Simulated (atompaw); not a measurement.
**Nd (Z = 60) PAW (atompaw): all-electron and pseudo phase curves**

```json
{
 "Element": "Nd",
 "Generator": "atompaw 4.2.0.5",
 "Type": "PAW",
 "Functional": "PBE",
 "Relativity": "non-relativistic",
 "Frozen core": "[Kr] 4d10 4f3",
 "Valence charge": "11",
 "Reference configuration": "5s2 5p6 5d0 6s0 6p0 (charge +3)",
 "Partial waves": "5s (bound); 6s (bound, empty); 5p (bound); 6p (bound, empty); 5d (bound, empty); 5d channel at 0.3 Ry",
 "Local potential": "bessel scheme, radius 2.75 bohr",
 "Core correction": "smooth core density matched at 1.60 bohr",
 "Augmentation charge": "sinc compensation charge, radius 2.70 bohr; PAW radius 3.00 bohr; waves and projectors: bloechl"
}
```

The phase is arctan(r·u′/u) with u = r·R(r), unwrapped; energies in Ry, scanned from -7 to 5 Ry. A pole is an energy at which the radial function vanishes at the test radius. The pseudo phase is shifted by a multiple of π to meet the all-electron one at the reference energy, and phase errors are pseudo minus all-electron; the curves can meet again beyond the range given. Levels narrower than the energy grid can be missing from the lists of poles.

```json
{"channel": "s", "radius (bohr)": "3.01", "reference energy (Ry)": "-1.50", "poles, all-electron": "-4.54, 1.19", "poles, pseudo": "-4.54, 1.09", "unbroken range about the reference energy with phases within 0.05 rad": "below 2.6", "phase error 1 Ry above the reference energy (rad)": "-0.003"}
{"channel": "p", "radius (bohr)": "3.01", "reference energy (Ry)": "-1.20", "poles, all-electron": "-3.32, 2.19", "poles, pseudo": "-3.32, 2.16", "unbroken range about the reference energy with phases within 0.05 rad": "below 4.8", "phase error 1 Ry above the reference energy (rad)": "-0.001"}
{"channel": "d", "radius (bohr)": "3.01", "reference energy (Ry)": "-1.82", "poles, all-electron": "-1.27, 4.16", "poles, pseudo": "-1.27, 4.20", "unbroken range about the reference energy with phases within 0.05 rad": "the whole range", "phase error 1 Ry above the reference energy (rad)": "+0.000"}
```

Phases in the d channel:

| E (Ry) | all-electron | pseudo |
| --- | --- | --- |
| -7.00 | 1.425 | 1.425 |
| -6.76 | 1.421 | 1.421 |
| -6.52 | 1.417 | 1.417 |
| -6.28 | 1.413 | 1.413 |
| -6.04 | 1.409 | 1.409 |
| -5.80 | 1.404 | 1.404 |
| -5.56 | 1.398 | 1.398 |
| -5.32 | 1.392 | 1.392 |
| -5.08 | 1.385 | 1.385 |
| -4.84 | 1.378 | 1.378 |
| -4.60 | 1.369 | 1.369 |
| -4.36 | 1.359 | 1.359 |
| -4.12 | 1.347 | 1.347 |
| -3.88 | 1.332 | 1.332 |
| -3.64 | 1.314 | 1.314 |
| -3.40 | 1.291 | 1.291 |
| -3.16 | 1.259 | 1.259 |
| -2.92 | 1.213 | 1.213 |
| -2.68 | 1.139 | 1.139 |
| -2.44 | 0.992 | 0.992 |
| -2.20 | 0.591 | 0.591 |
| -1.96 | -0.565 | -0.565 |
| -1.72 | -1.257 | -1.257 |
| -1.48 | -1.476 | -1.476 |
| -1.24 | -1.581 | -1.581 |
| -1.00 | -1.647 | -1.647 |
| -0.76 | -1.699 | -1.699 |
| -0.52 | -1.747 | -1.747 |
| -0.28 | -1.797 | -1.797 |
| -0.04 | -1.857 | -1.856 |
| 0.20 | -1.934 | -1.934 |
| 0.44 | -2.050 | -2.050 |
| 0.68 | -2.244 | -2.244 |
| 0.92 | -2.619 | -2.618 |
| 1.16 | -3.268 | -3.266 |
| 1.40 | -3.863 | -3.861 |
| 1.64 | -4.182 | -4.181 |
| 1.88 | -4.350 | -4.349 |
| 2.12 | -4.450 | -4.449 |
| 2.36 | -4.516 | -4.515 |
| 2.60 | -4.563 | -4.562 |
| 2.84 | -4.599 | -4.597 |
| 3.08 | -4.627 | -4.626 |
| 3.32 | -4.651 | -4.649 |
| 3.56 | -4.671 | -4.669 |
| 3.80 | -4.689 | -4.687 |
| 4.04 | -4.705 | -4.702 |
| 4.28 | -4.720 | -4.717 |
| 4.52 | -4.734 | -4.731 |
| 4.76 | -4.748 | -4.745 |
| 5.00 | -4.762 | -4.758 |

Cost: the atompaw run behind this took 0.96 s on one thread (processor not recorded).
